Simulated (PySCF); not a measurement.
H₂Mg. Atoms are numbered in the order given.

```xyz
3

Mg     0.0000     0.0000     0.0000
H      0.0000     0.0000    -1.7061
H      0.0000     0.0000     1.7061
```

The structure is a stationary point at PBE0-D3(BJ)/def2-TZVPD.

The numbers are results of PySCF with PBE0/def2-TZVPD, not measurements.

ESP charges are fitted to the potential on shells at 1.4 to 2.0 van der Waals radii. Atomic charges (e):

```csv
atom,IAO,ESP fit,meta-Löwdin
Mg1,1.17,0.84,1.05
H2,-0.59,-0.42,-0.52
H3,-0.59,-0.42,-0.52
```
